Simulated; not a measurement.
Values are calculated unless marked as measured or tabulated.
Q: The mean radii <r> (bohr) of the occupied orbitals of an atom or ion are listed with their occupations. Level of theory: scalar-relativistic Kohn-Sham, SCAN, spin-polarised, spherical densities, finite nucleus; meta-GGA in the generalised Kohn-Sham scheme; Fermi nuclear charge, rms radius of each element as measured or else 0.836 A^(1/3) + 0.57 fm (a radial shooting solver on a logarithmic mesh with Libxc functionals).

| orbital | occ. | <r> |
|---|---|---|
| 1s up | 1 | 0.01433 |
| 1s down | 1 | 0.01433 |
| 2s up | 1 | 0.06018 |
| 2s down | 1 | 0.06018 |
| 2p up | 3 | 0.05562 |
| 2p down | 3 | 0.05562 |
| 3s up | 1 | 0.1552 |
| 3s down | 1 | 0.1552 |
| 3p up | 3 | 0.1587 |
| 3p down | 3 | 0.1587 |
| 3d up | 5 | 0.1443 |
| 3d down | 5 | 0.1443 |
| 4s up | 1 | 0.3376 |
| 4s down | 1 | 0.3376 |
| 4p up | 3 | 0.3621 |
| 4p down | 3 | 0.3621 |
| 4d up | 5 | 0.3772 |
| 4d down | 5 | 0.3772 |
| 4f up | 7 | 0.3788 |
| 4f down | 7 | 0.3788 |
| 5s down | 1 | 0.7155 |
| 5s up | 1 | 0.7154 |
| 5p down | 3 | 0.8046 |
| 5p up | 3 | 0.8046 |
| 5d up | 5 | 0.9606 |
| 5d down | 5 | 0.9602 |
| 6s up | 1 | 1.599 |
| 6s down | 1 | 1.603 |
| 6p up | 3 | 1.928 |
| 6p down | 3 | 1.927 |
| 7p up | 1 | 4.658 |

Name the element and its charge. Open shells, if any, are filled with parallel spins first.

A: Z = 89, actinium, charge +2: Ac2+ in [Rn] 7p1. The 1s radius gives Z: for a bare nucleus <r> = (2 gamma + 1)/(2Z) with gamma = sqrt(1 - (Z/c)^2), 0.01416 bohr for Z = 89, and screening makes it slightly larger (0.01433 here). The occupations add up to 87, and the charge is Z minus that.

The run behind this took 0.48 s (wall time) on one thread (processor not recorded).
